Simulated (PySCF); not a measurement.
These are B3LYP-D3(BJ)/def2-TZVP // B3LYP-D3(BJ)/def2-SVP (PySCF) values and carry that method's errors. Gas-phase values, no solvent. B3LYP has the VWN-RPA correlation part, as in Gaussian. Excitations are Tamm–Dancoff values on a coarser integration grid. The basis has no diffuse functions, so Rydberg states are missing or too high.

Reference species (SMILES): `c1cc([SiH3])c(c2c1ccs2)C` (neutral, multiplicity 1).

T1 excitation (TDA): 3.20 eV
dipole moment: 1.10 D

Changed species: `c1csc2c1c(ccc2C)[SiH3]`.

Problem. What does the change do to the T1 excitation (TDA) and dipole moment?

Solution. the T1 excitation (TDA) rises by 0.06 eV, to 3.26 eV; the dipole moment falls by 0.20 D, to 0.90 D.
